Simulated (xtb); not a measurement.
xtb input (GFN2-xTB):

```bash
xtb mol.xyz --gfn 2 --ohess tight --chrg 1 --uhf 0
```
mol.xyz:
```
4

Mo     0.21483172     0.32162030     0.40456464
O      1.46710576    -0.48340935    -0.38225065
O     -0.62293319    -0.82050622     1.21428498
Cl    -1.08598274     0.91812724    -1.19853794
```

Output:

```
-----------------------------------------------------------
     |                   =====================                   |
     |                           x T B                           |
     |                   =====================                   |
     |                         S. Grimme                         |
     |          Mulliken Center for Theoretical Chemistry        |
     |                    University of Bonn                     |
      -----------------------------------------------------------

   xtb is free software: you can redistribute it and/or modify it under
   the terms of the GNU Lesser General Public License as published by
   the Free Software Foundation, either version 3 of the License, or
   (at your option) any later version.

   xtb is distributed in the hope that it will be useful,
   but WITHOUT ANY WARRANTY; without even the implied warranty of
   MERCHANTABILITY or FITNESS FOR A PARTICULAR PURPOSE.  See the
   GNU Lesser General Public License for more details.

   Cite this work as:
   * C. Bannwarth, E. Caldeweyher, S. Ehlert, A. Hansen, P. Pracht,
     J. Seibert, S. Spicher, S. Grimme, WIREs Comput. Mol. Sci., 2020, 11,
     e01493. DOI: 10.1002/wcms.1493

   for GFN2-xTB:
   * C. Bannwarth, S. Ehlert and S. Grimme., J. Chem. Theory Comput., 2019,
     15, 1652-1671. DOI: 10.1021/acs.jctc.8b01176
   for GFN1-xTB:
   * S. Grimme, C. Bannwarth, P. Shushkov, J. Chem. Theory Comput., 2017,
     13, 1989-2009. DOI: 10.1021/acs.jctc.7b00118
   for GFN0-xTB:
   * P. Pracht, E. Caldeweyher, S. Ehlert, S. Grimme, ChemRxiv, 2019, preprint.
     DOI: 10.26434/chemrxiv.8326202.v1
   for GFN-FF:
   * S. Spicher and S. Grimme, Angew. Chem. Int. Ed., 2020, 59, 15665-15673.
     DOI: 10.1002/anie.202004239

   for ALPB and GBSA implicit solvation:
   * S. Ehlert, M. Stahn, S. Spicher, S. Grimme, J. Chem. Theory Comput.,
     2021, 17, 4250-4261. DOI: 10.1021/acs.jctc.1c00471

   for ddCOSMO and CPCM-X implicit solvation:
   * M. Stahn, S. Ehlert, S. Grimme, J. Phys. Chem. A,
     2023, XX, XXXX-XXXX. DOI: 10.1021/acs.jpca.3c04382

   for DFT-D4:
   * E. Caldeweyher, C. Bannwarth and S. Grimme, J. Chem. Phys., 2017,
     147, 034112. DOI: 10.1063/1.4993215
   * E. Caldeweyher, S. Ehlert, A. Hansen, H. Neugebauer, S. Spicher,
     C. Bannwarth and S. Grimme, J. Chem. Phys., 2019, 150, 154122.
     DOI: 10.1063/1.5090222
   * E. Caldeweyher, J.-M. Mewes, S. Ehlert and S. Grimme, Phys. Chem. Chem. Phys.
     2020, 22, 8499-8512. DOI: 10.1039/D0CP00502A

   for sTDA-xTB:
   * S. Grimme and C. Bannwarth, J. Chem. Phys., 2016, 145, 054103.
     DOI: 10.1063/1.4959605

   in the mass-spec context:
   * V. Asgeirsson, C. Bauer and S. Grimme, Chem. Sci., 2017, 8, 4879.
[...]
 q only:       -1.445      -1.177       0.577       4.760      -0.142       0.867
  q+dip:       -2.000      -0.672       0.604       6.147       0.928       1.396
   full:       -2.205      -0.603       0.676       6.654       1.161       1.529

           -------------------------------------------------
          |                Geometry Summary                 |
           -------------------------------------------------

      molecular mass/u    :      163.4115360
   center of mass at/Å    :       -0.0192529       0.2373161       0.0485059
  moments of inertia/u·Å² :        0.7318576E+02   0.1610444E+03   0.2060819E+03
rotational constants/cm⁻¹ :        0.2303403E+00   0.1046769E+00   0.8180066E-01

 * 3 selected distances

     #   Z          #   Z                                           value/Å
     1  42 Mo       2   8 O                                       1.6422452 (min)
     1  42 Mo       3   8 O                                       1.6423300
     1  42 Mo       4  17 Cl                                      2.1381362 (max)

 * 2 distinct bonds (by element types)

   Z      Z             #   av. dist./Å        max./Å        min./Å
   8 O   42 Mo          2     1.6422876     1.6423300     1.6422452
  17 Cl  42 Mo          1     2.1381362     2.1381362     2.1381362

           -------------------------------------------------
          |               Frequency Printout                |
           -------------------------------------------------
 projected vibrational frequencies (cm⁻¹)
eigval :       -0.00    -0.00    -0.00     0.00     0.00     0.00
eigval :      195.07   198.94   272.98   368.49   888.53   911.92
 reduced masses (amu)
   1: 30.98   2: 52.61   3: 63.19   4: 65.09   5: 34.76   6: 44.63   7: 40.17   8: 29.30
   9: 25.70  10: 50.52  11: 22.55  12: 30.73
 IR intensities (km·mol⁻¹)
   1:  9.01   2:  0.64   3: 12.38   4:  1.57   5: 12.86   6:  9.83   7: 67.29   8:  1.31
   9: 36.03  10:  3.65  11:  1.22  12:  0.13
 Raman intensities (Ä⁴*amu⁻¹)
   1:  0.00   2:  0.00   3:  0.00   4:  0.00   5:  0.00   6:  0.00   7:  0.00   8:  0.00
   9:  0.00  10:  0.00  11:  0.00  12:  0.00
 output can be read by thermo (or use thermo option).
 writing <g98.out> molden fake output.
 recommended (thermochemical) frequency scaling factor: 1.0
           -------------------------------------------------
          |             Thermodynamic Functions             |
           -------------------------------------------------

cs  symmetry found (for desy threshold:  0.10E+00) used in thermo
Note: The following floating-point exceptions are signalling: IEEE_UNDERFLOW_FLAG IEEE_DENORMAL
normal termination of xtb

          ...................................................
          :                      SETUP                      :
          :.................................................:
          :  # frequencies                           6      :
          :  # imaginary freq.                       0      :
          :  linear?                             false      :
          :  only rotor calc.                    false      :
          :  symmetry                               cs      :
          :  rotational number                       1      :
          :  scaling factor                  1.0000000      :
          :  rotor cutoff                   50.0000000 cm⁻¹ :
          :  imag. cutoff                  -20.0000000 cm⁻¹ :
          :.................................................:

    mode    ω/cm⁻¹     T·S(HO)/kcal·mol⁻¹    T·S(FR)/kcal·mol⁻¹   T·S(vib)
   ------------------------------------------------------------------------
       1    195.07    -0.64971 ( 99.57%)    -0.65310 (  0.43%)    -0.64972
       2    198.94    -0.63891 ( 99.60%)    -0.64728 (  0.40%)    -0.63894
       3    272.98    -0.47026 ( 99.89%)    -0.55359 (  0.11%)    -0.47035
   ------------------------------------------------------------------------

   temp. (K)  partition function   enthalpy   heat capacity  entropy
                                   cal/mol     cal/K/mol   cal/K/mol   J/K/mol
 298.15  VIB   4.48                 1277.165      7.940      7.266
         ROT  0.119E+06              888.752      2.981     26.207
         INT  0.534E+06             2165.918     10.921     33.472
         TR   0.202E+28             1481.254      4.968     41.163
         TOT                        3647.1716    15.8894    74.6354   312.2745

       T/K    H(0)-H(T)+PV         H(T)/Eh          T*S/Eh         G(T)/Eh
   ------------------------------------------------------------------------
    298.15    0.581214E-02    0.122728E-01    0.354617E-01   -0.231889E-01
   ------------------------------------------------------------------------

         :::::::::::::::::::::::::::::::::::::::::::::::::::::
         ::                  THERMODYNAMIC                  ::
         :::::::::::::::::::::::::::::::::::::::::::::::::::::
         :: total free energy         -14.242310173698 Eh   ::
         ::.................................................::
         :: total energy              -14.219121321155 Eh   ::
         :: zero point energy           0.006460699841 Eh   ::
         :: G(RRHO) w/o ZPVE           -0.029649552383 Eh   ::
         :: G(RRHO) contrib.           -0.023188852542 Eh   ::
         :::::::::::::::::::::::::::::::::::::::::::::::::::::

optimized geometry written to: xtbopt.xyz

           -------------------------------------------------
          | TOTAL ENERGY              -14.219121321155 Eh   |
          | TOTAL ENTHALPY            -14.206848483475 Eh   |
          | TOTAL FREE ENERGY         -14.242310173698 Eh   |
          | GRADIENT NORM               0.000082724766 Eh/α |
          | HOMO-LUMO GAP               0.587193855438 eV   |
           -------------------------------------------------

------------------------------------------------------------------------
------------------------------------------------------------------------
 total:
 SCF:
 ANC optimizer:
 analytical hessian:
```
